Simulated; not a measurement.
Q: Charge is removed step by step from the 6d down level of neutral tennessine, starting from [Rn] 5f14 6d(up 5, down 5) 7s2 7p5. Calculated with a radial shooting solver on a logarithmic mesh with Libxc functionals: scalar-relativistic Kohn-Sham, LDA (Slater exchange, Perdew-Wang correlation), spin-polarised, spherical densities, finite nucleus; open shells are filled with parallel spins first (spin-orbit coupling, left out, can overturn this in heavy ions); Fermi nuclear charge, rms radius 6.13 fm (estimated from 0.836 A^(1/3) + 0.57 fm). At the starting occupation the eigenvalue is -31.281 eV. Estimate the energy to remove one whole electron from this level, the eigenvalue at the end, and how far E(n) bends from a straight line.

A: Delta-SCF 36.938 eV; final eigenvalue -42.873 eV; the deviation from the straight line is -1.449 eV at 0.5 electron removed, the largest on the grid computed. Slater's transition state (half an electron removed) gives 36.902 eV. Integrating minus the eigenvalue over the occupation (Janak's theorem) gives 36.960 eV. In this scalar-relativistic scheme the density is built from large components alone, so the theorem holds only approximately. The mean slope of the eigenvalue, de/dn, is 11.6 eV per electron.

Run times: 5 timed runs behind this took 0.37 to 0.38 s of wall time each (median 0.38 s), on one thread (processor not recorded).
